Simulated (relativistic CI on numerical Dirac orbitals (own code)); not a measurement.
Ac56+: q coefficients and field-shift factors

Calculated at this level of theory: Dirac-Coulomb-Breit CI, orbitals from a KLI potential per configuration, derivatives by finite differences, unscaled Slater integrals, QED left out (own radial code, finite nucleus).

Configuration list (outside the closed core [Ar] 3d10): 4s2 4p3, 4s 4p4, 4s2 4p2 4d, 4p5, 4s2 4p 4d2, 4s2 4p2 4f, 4s 4p3 4d, 4s2 4p 4f2. Levels of other configurations are missing.

With x = (α/α₀)² − 1 an excitation energy changes as ω = ω₀ + qx; K = 2q/ω₀ is the relative enhancement. Terms are leading LS components, so labels can repeat. The field-shift factor is F = δν/δ⟨r²⟩ for the transition from the lowest level.

Lowest level 4s2 4p3 2P°_3/2.

```
            Level  ω₀ (cm⁻¹)   q (cm⁻¹)      K  F (GHz/fm²)
4s2 4p2 4d 2D_3/2    1712415      99420  0.116         46.2
  4s2 4p3 4S°_3/2    2012318  2.811e+06   2.79        -1110
  4s2 4p3 2D°_5/2    2069751  2.807e+06   2.71        -1110
  4s2 4p3 2P°_1/2    2143863  2.812e+06   2.62        -1100
4s2 4p2 4d 2D_5/2    2223698     575400  0.518         17.7
    4s 4p4 4P_5/2    3184019  3.081e+06   1.94       -10100
    4s 4p4 2S_1/2    3355262  3.099e+06   1.85        -9890
    4s 4p4 2P_3/2    3372971  3.079e+06   1.83        -9380
4s2 4p2 4d 4F_5/2    3717229  2.905e+06   1.56        -1040
4s2 4p2 4d 4D_1/2    3725937   2.91e+06   1.56        -1060
4s2 4p2 4d 4F_3/2    3727450  2.915e+06   1.56        -1200
4s2 4p2 4d 2G_7/2    3778081  2.905e+06   1.54        -1020
4s2 4p2 4d 2D_5/2    3948224  2.915e+06   1.48        -1170
```

At this charge energies of transitions that change n are usually good to better than 1 %, and those within a shell (Δn = 0) to a few per cent.
